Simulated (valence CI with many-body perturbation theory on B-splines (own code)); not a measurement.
# Og53+: calculated level list

Computed by configuration interaction combined with many-body perturbation theory (CI+MBPT): five valence electrons over a frozen Dirac-Fock core [Kr] 4d10 4f14, radial functions for each j: 11 s, 11 p, 10 d, 8 f, 5 g, 2 h, with the one-electron correlation potential Σ1 (screened to all orders), the two-electron term Σ2, the three-electron term Σ3, Breit, model QED; selected single and double excitations, second order for the rest, scaled by the run's own slope (own B-spline code, finite nucleus).

No measured spectrum was set against this ion. As an estimate, large intervals hold to a few tenths of a per cent, small ones and those within an open d or f shell to about a per cent. The list stops below the first excitations out of the core. The start configuration was taken from a lighter ion of the sequence.

Levels 1 to 6 of 6, with energies above the lowest level, (5s^2 5p1/2^2 5p3/2) J=3/2. "Leading %" is the weight of the configuration and term that name the level; weights of strongly mixed levels are sums over their largest components and can fall short. In the jj column 3d3/2^4 stands for four electrons in 3d with j = 3/2. Lifetimes count E1, E2, E3, M1 and M2 decay at the calculated energies, and are blank where another channel may lead or the interval is too uncertain; long ones can be off by a factor of two.

| No. | Configuration | Term | J | E (eV) | Leading % | Lifetime | Second component | Leading jj |
| --- | --- | --- | --- | --- | --- | --- | --- | --- |
| 1 | 5s²5p³ | ²P° | 3/2 | 0.00 | 49 |  | 28 % 5s²5p³ ²D° | 5s^2 5p1/2^2 5p3/2 (100 %) |
| 2 | 5s²5p²5d | ²D | 3/2 | 190.31 | 43 | 13.5 ps | 32 % 5s²5p²5d ⁴F | 5s^2 5p1/2^2 5d3/2 (100 %) |
| 3 | 5s²5p²5d | ²D | 5/2 | 258.43 | 36 | 841 fs | 18 % 5s²5p²5d ⁴D | 5s^2 5p1/2^2 5d5/2 (100 %) |
| 4 | 5s²5p³ | ⁴S° | 3/2 | 382.27 | 55 | 2.02 ns | 44 % 5s²5p³ ²D° | 5s^2 5p1/2 5p3/2^2 (100 %) |
| 5 | 5s²5p³ | ²D° | 5/2 | 386.69 | 100 | 2.66 ns |  | 5s^2 5p1/2 5p3/2^2 (100 %) |
| 6 | 5s²5p³ | ²P° | 1/2 | 393.55 | 100 | 2.12 ns |  | 5s^2 5p1/2 5p3/2^2 (100 %) |

The ionisation energy to 5s²5p² ³P0 of the next ion comes out as 2426.4 eV. All 6 levels together are meant to be complete up to 420.23 eV.

Cost: the run behind this needed 2.7 min of wall time on one thread of Arm Neoverse N1. The host was shared with other jobs, which can slow a run.
